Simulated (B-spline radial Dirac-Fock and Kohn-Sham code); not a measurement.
Ionisation of each subshell: Fr¹⁸⁺

System: the Fr¹⁸⁺ ion, configuration [Xe] 4f14 5d1; nuclear rms radius 5.6951 fm (A = 223).

Model: ΔSCF Dirac-Fock with Breit, self-energy and vacuum polarisation, finite nucleus, configuration average. Program: a radial atomic solver. The model has no electron correlation. Energies are counted from the vacuum level.

All terms are in eV, carry their sign (relaxation lowers the binding energy) and add up to the binding energy; ⟨r⟩ is the mean radius of the orbital in the initial state.

```csv
subshell,−ε (Koopmans),relaxation,Breit,self-energy,vacuum polarisation,binding energy,⟨r⟩ (bohr)
K (1s),102224.1,-89.77,-395.68,-273.16,63.04,101528.6,0.015
L1 (2s),19174.3,-50.14,-47.73,-43.03,9.48,19042.9,0.061
L2 (2p1/2),18439.9,-55.49,-78.79,-2.65,0.88,18303.9,0.050
L3 (2p3/2),15526.5,-50.49,-43.89,-3.79,-0.30,15428.0,0.060
M1 (3s),5091.3,-24.74,-9.29,-10.08,2.19,5049.4,0.160
M2 (3p1/2),4760.1,-26.12,-15.69,-0.86,0.22,4717.7,0.151
M3 (3p3/2),4090.7,-23.44,-8.15,-0.98,-0.09,4058.0,0.168
M4 (3d3/2),3560.7,-26.78,-6.96,0.68,-0.10,3527.5,0.145
M5 (3d5/2),3422.3,-25.87,-4.58,0.31,-0.10,3392.1,0.150
N1 (4s),1553.6,-7.34,-2.15,-2.62,0.57,1542.0,0.349
N2 (4p1/2),1405.7,-7.42,-3.66,-0.17,0.05,1394.5,0.349
N3 (4p3/2),1233.3,-6.13,-1.69,-0.21,-0.03,1225.2,0.382
N4 (4d3/2),993.6,-6.36,-1.19,0.20,-0.03,986.2,0.382
N5 (4d5/2),961.1,-5.97,-0.64,0.11,-0.03,954.6,0.392
N6 (4f5/2),648.3,-6.47,-0.05,0.16,-0.02,641.9,0.386
N7 (4f7/2),640.4,-6.26,0.19,0.13,-0.02,634.4,0.392
O1 (5s),592.6,-0.87,-0.56,-0.67,0.15,590.7,0.721
O2 (5p1/2),530.2,-0.86,-0.88,-0.03,0.01,528.4,0.746
O3 (5p3/2),486.8,-0.67,-0.40,-0.04,-0.01,485.7,0.805
"O4,5 (5d)",396.5,-0.49,-0.16,0.04,-0.01,395.9,0.888
```

For the deepest level, K (1s), the Breit terms make up -0.390 % of the binding energy, QED -0.207 % and orbital relaxation -0.088 %.

Spin-orbit splittings: 2p 2875.8 eV, 3p 659.7 eV, 3d 135.5 eV, 4p 169.3 eV, 4d 31.65 eV, 4f 7.55 eV, 5p 42.72 eV.

Going to the tabulated ground configuration of the next ion removes an electron from O4,5 (5d), computed at 395.9 eV. NIST lists 400 ± 3 eV as the ionisation energy of this species (theoretical), +4.07 eV from the computed value. Where a p, d or f shell is open in either ion the computed value averages over both j values and all terms, while the table refers to the lowest levels; that difference holds spin-orbit splitting (largest in heavy or highly charged ions), term energies where several electrons share open shells, and correlation, and it can reach 10 % or more.
